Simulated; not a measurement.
Input (MP2/def2-TZVP):

Input:
```yaml
crystal:
  periodic: [false, false, false]
  atoms:
    - {symbol: O, position_ang: [-1.15161499, -0.07022744, 0.13970715]}
    - {symbol: H, position_ang: [-0.08967288, -0.05079669, -0.00592283]}
    - {symbol: H, position_ang: [-1.49646346, 0.62980952, 0.72351125]}
    - {symbol: H, position_ang: [-1.54047564, -0.93729943, 0.35255106]}
    - {symbol: O, position_ang: [1.31227691, 0.15945957, -0.17069134]}
    - {symbol: H, position_ang: [1.84131658, -0.35557039, -0.82226602]}
basis:
  gaussian:
    orbitals: def2-TZVP
total_charge: 1
magnetization: {spin_polarized: true, initial_magnetization: 1}
correlation: {method: mp2, electrons: outside_noble_gas}
relax: {f_tol: 0.003, max_steps: 100}
```

Output:

```
Functional definition: HF
these checks for a lower state are left out or cut short: cluster_reference
integrals: 0.03 GiB planned
668 factors; integrals over basis functions are off by at most 2.8e-4 eV
mean field: 0.17 GiB planned
mean field evaluation 1: about -4126.1842 eV, gradient 3.7e1 eV
mean field evaluation 2: about -4126.1840 eV, gradient 3.7e1 eV
mean field evaluation 4: about -4130.3813 eV, gradient 2.0e0 eV
mean field evaluation 8: about -4130.4078 eV, gradient 1.6e-2 eV
mean field evaluation 16: about -4130.3831 eV, gradient 2.8e0 eV
mean field -4130.40784507 eV, -151.7896886155 hartree, gradient 1.3e-6 eV, S^2 0.757278; 4 other end points of the search recorded, 0 dependent functions left out
2 core orbitals not correlated
reference -4130.40784507 eV, -151.7896886155 hartree; 8, 7 occupied and 76, 77 virtual orbitals, 668 factors
densities: 0.18 GiB planned
second order -12.28586103 eV of doubles, -0.00000000 eV of singles
the calculation of the forces begins
mean field evaluation 32: about -4130.4084 eV, gradient 7.5e-3 eV
relax step   1: F+E_penalty+E_count = -4142.69370610 eV  Δ(F+E_penalty+E_count) = +0.000e0 eV  max|allowed force component| = 1.866e-1 eV/Å  Δτ_max = 0.0000 Å  (150 SCF iters, accepted)
these checks for a lower state are left out or cut short: starts, cluster_reference, orbital_swaps, neighbouring_geometries, increment
integrals: 0.03 GiB planned
668 factors; integrals over basis functions are off by at most 2.8e-4 eV
mean field: 0.17 GiB planned
mean field -4130.41497670 eV, -151.7899506980 hartree, gradient 1.8e-6 eV, S^2 0.757216; 0 other end points of the search recorded, 0 dependent functions left out
2 core orbitals not correlated
reference -4130.41497670 eV, -151.7899506980 hartree; 8, 7 occupied and 76, 77 virtual orbitals, 668 factors
densities: 0.18 GiB planned
second order -12.28067344 eV of doubles, -0.00000000 eV of singles
the calculation of the forces begins
relax step   2: F+E_penalty+E_count = -4142.69565014 eV  Δ(F+E_penalty+E_count) = -1.944e-3 eV  max|allowed force component| = 7.410e-2 eV/Å  Δτ_max = 0.0154 Å  (48 SCF iters, accepted)
these checks for a lower state are left out or cut short: starts, cluster_reference, orbital_swaps, neighbouring_geometries, increment
integrals: 0.03 GiB planned
668 factors; integrals over basis functions are off by at most 2.7e-4 eV
mean field: 0.17 GiB planned
mean field -4130.41904586 eV, -151.7901002369 hartree, gradient 2.7e-6 eV, S^2 0.757170; 0 other end points of the search recorded, 0 dependent functions left out
2 core orbitals not correlated
reference -4130.41904586 eV, -151.7901002369 hartree; 8, 7 occupied and 76, 77 virtual orbitals, 668 factors
densities: 0.18 GiB planned
second order -12.27727158 eV of doubles, -0.00000000 eV of singles
the calculation of the forces begins
relax step   3: F+E_penalty+E_count = -4142.69631745 eV  Δ(F+E_penalty+E_count) = -6.673e-4 eV  max|allowed force component| = 2.489e-2 eV/Å  Δτ_max = 0.0109 Å  (41 SCF iters, accepted)
these checks for a lower state are left out or cut short: starts, cluster_reference, orbital_swaps, neighbouring_geometries, increment
integrals: 0.03 GiB planned
668 factors; integrals over basis functions are off by at most 2.8e-4 eV
mean field: 0.17 GiB planned
mean field -4130.42187404 eV, -151.7902041705 hartree, gradient 3.1e-6 eV, S^2 0.757174; 0 other end points of the search recorded, 0 dependent functions left out
2 core orbitals not correlated
reference -4130.42187404 eV, -151.7902041705 hartree; 8, 7 occupied and 76, 77 virtual orbitals, 668 factors
densities: 0.18 GiB planned
second order -12.27460635 eV of doubles, -0.00000000 eV of singles
the calculation of the forces begins
relax step   4: F+E_penalty+E_count = -4142.69648039 eV  Δ(F+E_penalty+E_count) = -1.629e-4 eV  max|allowed force component| = 4.423e-2 eV/Å  Δτ_max = 0.0131 Å  (41 SCF iters, accepted)
these checks for a lower state are left out or cut short: starts, cluster_reference, orbital_swaps, neighbouring_geometries, increment
integrals: 0.03 GiB planned
668 factors; integrals over basis functions are off by at most 2.8e-4 eV
mean field: 0.17 GiB planned
mean field -4130.42272985 eV, -151.7902356208 hartree, gradient 5.4e-6 eV, S^2 0.757164; 0 other end points of the search recorded, 0 dependent functions left out
2 core orbitals not correlated
reference -4130.42272985 eV, -151.7902356208 hartree; 8, 7 occupied and 76, 77 virtual orbitals, 668 factors
densities: 0.18 GiB planned
second order -12.27386053 eV of doubles, -0.00000000 eV of singles
the calculation of the forces begins
relax step   5: F+E_penalty+E_count = -4142.69659038 eV  Δ(F+E_penalty+E_count) = -1.100e-4 eV  max|allowed force component| = 1.842e-2 eV/Å  Δτ_max = 0.0044 Å  (40 SCF iters, accepted)
these checks for a lower state are left out or cut short: starts, cluster_reference, orbital_swaps, neighbouring_geometries, increment
integrals: 0.03 GiB planned
668 factors; integrals over basis functions are off by at most 2.8e-4 eV
mean field: 0.17 GiB planned
mean field evaluation 64: about -4130.4187 eV, gradient 7.1e-1 eV
mean field -4130.42264574 eV, -151.7902325298 hartree, gradient 2.7e-6 eV, S^2 0.757167; 0 other end points of the search recorded, 0 dependent functions left out
2 core orbitals not correlated
reference -4130.42264574 eV, -151.7902325298 hartree; 8, 7 occupied and 76, 77 virtual orbitals, 668 factors
densities: 0.18 GiB planned
second order -12.27403255 eV of doubles, -0.00000000 eV of singles
the calculation of the forces begins
relax step   6: F+E_penalty+E_count = -4142.69667829 eV  Δ(F+E_penalty+E_count) = -8.791e-5 eV  max|allowed force component| = 4.573e-3 eV/Å  Δτ_max = 0.0165 Å  (46 SCF iters, accepted)
these checks for a lower state are left out or cut short: starts, cluster_reference, orbital_swaps, neighbouring_geometries, increment
integrals: 0.03 GiB planned
668 factors; integrals over basis functions are off by at most 2.8e-4 eV
mean field: 0.17 GiB planned
mean field -4130.42234214 eV, -151.7902213729 hartree, gradient 2.9e-6 eV, S^2 0.757167; 0 other end points of the search recorded, 0 dependent functions left out
2 core orbitals not correlated
reference -4130.42234214 eV, -151.7902213729 hartree; 8, 7 occupied and 76, 77 virtual orbitals, 668 factors
densities: 0.18 GiB planned
second order -12.27434318 eV of doubles, -0.00000000 eV of singles
the calculation of the forces begins
relax step   7: F+E_penalty+E_count = -4142.69668532 eV  Δ(F+E_penalty+E_count) = -7.036e-6 eV  max|allowed force component| = 1.539e-3 eV/Å  Δτ_max = 0.0033 Å  (39 SCF iters, accepted)
these checks for a lower state are left out or cut short: starts, cluster_reference, orbital_swaps, neighbouring_geometries, increment
integrals: 0.03 GiB planned
668 factors; integrals over basis functions are off by at most 2.8e-4 eV
mean field: 0.17 GiB planned
mean field -4130.42224273 eV, -151.7902177194 hartree, gradient 6.9e-6 eV, S^2 0.757169; 0 other end points of the search recorded, 0 dependent functions left out
2 core orbitals not correlated
reference -4130.42224273 eV, -151.7902177194 hartree; 8, 7 occupied and 76, 77 virtual orbitals, 668 factors
densities: 0.18 GiB planned
second order -12.27444435 eV of doubles, -0.00000000 eV of singles
the calculation of the forces begins
relax step   8: F+E_penalty+E_count = -4142.69668708 eV  Δ(F+E_penalty+E_count) = -1.757e-6 eV  max|allowed force component| = 4.745e-3 eV/Å  Δτ_max = 0.0051 Å  (40 SCF iters, accepted)
these checks for a lower state are left out or cut short: starts, cluster_reference, orbital_swaps, neighbouring_geometries, increment
integrals: 0.03 GiB planned
668 factors; integrals over basis functions are off by at most 2.8e-4 eV
mean field: 0.17 GiB planned
mean field -4130.42224688 eV, -151.7902178721 hartree, gradient 1.1e-6 eV, S^2 0.757168; 0 other end points of the search recorded, 0 dependent functions left out
2 core orbitals not correlated
reference -4130.42224688 eV, -151.7902178721 hartree; 8, 7 occupied and 76, 77 virtual orbitals, 668 factors
densities: 0.18 GiB planned
second order -12.27444090 eV of doubles, -0.00000000 eV of singles
the calculation of the forces begins
relax step   9: F+E_penalty+E_count = -4142.69668778 eV  Δ(F+E_penalty+E_count) = -7.016e-7 eV  max|allowed force component| = 7.093e-4 eV/Å  Δτ_max = 0.0007 Å  (38 SCF iters, accepted)
these checks for a lower state are left out or cut short: cluster_reference
integrals: 0.03 GiB planned
668 factors; integrals over basis functions are off by at most 2.8e-4 eV
mean field: 0.17 GiB planned
mean field evaluation 96: about -4130.4222 eV, gradient 1.1e-6 eV
mean field -4130.42224688 eV, -151.7902178721 hartree, gradient 1.1e-6 eV, S^2 0.757168; 5 other end points of the search recorded, 0 dependent functions left out
2 core orbitals not correlated
reference -4130.42224688 eV, -151.7902178721 hartree; 8, 7 occupied and 76, 77 virtual orbitals, 668 factors
densities: 0.18 GiB planned
second order -12.27444090 eV of doubles, -0.00000000 eV of singles
the calculation of the forces begins
mean field evaluation 128: about -4130.4228 eV, gradient 7.5e-3 eV
Total energy: -4142.69668778 eV, -152.2412952553 hartree
Atom 0 at    -1.158161    -0.069168     0.122913 Å, force    -0.000709    -0.000563     0.000421 eV/Å
Atom 1 at    -0.104974    -0.061946    -0.008065 Å, force     0.000151     0.000132     0.000128 eV/Å
Atom 2 at    -1.484552     0.634537     0.714012 Å, force     0.000190     0.000127    -0.000169 eV/Å
Atom 3 at    -1.536280    -0.931672     0.373742 Å, force     0.000371     0.000375    -0.000320 eV/Å
Atom 4 at     1.310310     0.125078    -0.149539 Å, force     0.000333    -0.000415    -0.000533 eV/Å
Atom 5 at     1.849023    -0.321454    -0.836174 Å, force    -0.000337     0.000344     0.000473 eV/Å
Dipole moment:    -0.374415    -0.290723     0.098894 e Å
Checks for a lower state left out: cluster_reference
```

It need not be the lowest isomer of its formula.
